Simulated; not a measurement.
Ligand exchange: CH3NO + Sc(CH3)2(OH) → CH2O2 + Sc(CH3)2(NH2)

Species: CH3NO (formamide) `NC=O`, singlet; Sc(CH3)2(OH), singlet; CH2O2 (formic acid) `O=CO`, singlet; Sc(CH3)2(NH2), singlet. The partners trade NH2 for OH: C–NH2 and Sc–OH bonds give way to C–OH and Sc–NH2.

Shapes, held fixed at every level: PBE0-D4/def2-TZVP. Flexible molecules stand in one conformer, not always the lowest. Programs: an electronic-structure code. Electronic energies: no zero-point or thermal term.

| level | kind | ΔE (kJ/mol) | less CCSD(T)/def2-TZVPP | core time (sum over the molecules) |
| --- | --- | --- | --- | --- |
| HF/def2-SVP | Hartree–Fock | +86.1 | +10.0 | – |
| BHLYP-D4/def2-TZVPP | global hybrid | +83.0 | +6.9 | 30 s |
| r2SCAN0-D4/def2-TZVPP | global hybrid | +79.7 | +3.6 | 47 s |
| wB97M-V/def2-TZVPP | range-separated hybrid | +78.2 | +2.1 | 1.9 min |
| B2PLYP/def2-TZVPP | double hybrid | +80.7 | +4.6 | 52 s |
| MP2/def2-TZVPP | perturbation theory | +81.1 | +5.0 | – |
| CCSD(T)/def2-SVP | coupled cluster or CI | +83.9 | +7.8 | 58 s |
| CCSD(T)/def2-TZVPP | coupled cluster or CI | +76.1 | 0.0 | 26 min |

The highest level, CCSD(T)/def2-TZVPP, gives ΔE = +76.1 kJ/mol; the levels span +76.1 to +86.1. The column of differences is taken from that level and isn't an error. No measured value is set beside it here. Outer-core shells of Sc are correlated in most correlated rows, in sets that cover them unevenly. Core time is wall time times threads, on shared x86 and Arm servers, and rough.

Cost: 26 timed runs behind this (inputs of 5 to 12 atoms) took 0.25 s to 4.2 min of wall time each (median 4.4 s), on 2 to 4 threads of various AMD EPYC and Arm Neoverse processors. For example: BHLYP-D4/def2-TZVPP single point (4 runs), 0.4 to 4 s each; CCSD(T)/def2-TZVPP single point (4 runs), 1.8 s to 4.2 min each. This isn't a like-for-like benchmark. The hosts were shared, and the program was a development build.
